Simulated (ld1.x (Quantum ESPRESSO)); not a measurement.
## Building the TM potential for silicon (LDA (PZ), scalar-relativistic).

Si, norm-conserving Troullier–Martins (Kleinman–Bylander form), made with ld1.x (Quantum ESPRESSO) 7.5 (LDA (PZ), scalar-relativistic). Core [He], reference 2s2 2p6 3s1 3p3. Waves: 2s (bound): rc 0.50 bohr; 2p (bound): rc 0.50 bohr. Local part: the p channel. Core correction: a·sin(br)/r model core, default radius (core density twice the valence density).

Occupied shells without a wave of their own: 3p, 3s. They enter only through the test configuration that unscreens the potential, and ld1.x also counts them in the model core charge.

All-electron outer shells of the reference configuration (LDA (PZ), scalar-relativistic, ld1.x):

```json
{"shell": "1s", "level (eV)": "-1780.11", "outermost node (bohr)": "–", "outermost maximum (bohr)": "0.07"}
{"shell": "2s", "level (eV)": "-140.34", "outermost node (bohr)": "0.15", "outermost maximum (bohr)": "0.45"}
{"shell": "2p", "level (eV)": "-97.19", "outermost node (bohr)": "–", "outermost maximum (bohr)": "0.39"}
{"shell": "3s", "level (eV)": "-11.64", "outermost node (bohr)": "0.72", "outermost maximum (bohr)": "1.75"}
{"shell": "3p", "level (eV)": "-4.75", "outermost node (bohr)": "0.72", "outermost maximum (bohr)": "2.11"}
```

(1) What does a ghost test show?

(2) Tests: 2s2 2p6 3s2 3p2; 2s2 2p6 3s2 3p1; 2s2 2p6 3s2 3p0; 2s1 2p6 3s2 3p2; 2s2 2p6 3s1 3p2; 2s2 2p5 3s2 3p2; 2s2 2p6 3s1 3p0. Which has the largest error in its energy relative to the reference configuration, and how large is it?

Answers

(1) No extra level below or beside the all-electron valence levels (s, p, d, f tested).

(2) 2s2 2p6 3s1 3p0, with -1407 meV (all-electron minus pseudo) on +51.28 eV.

ld1.x takes every shell without a wave as core, so the model core holds the 3p, 3s electrons as well and exchange and correlation see them twice. This cancels in the reference configuration, but the file is broken for other ones, and its errors say nothing about a proper core correction.

Time and hardware: the calculation behind this took 1.4 s on one thread (processor not recorded).
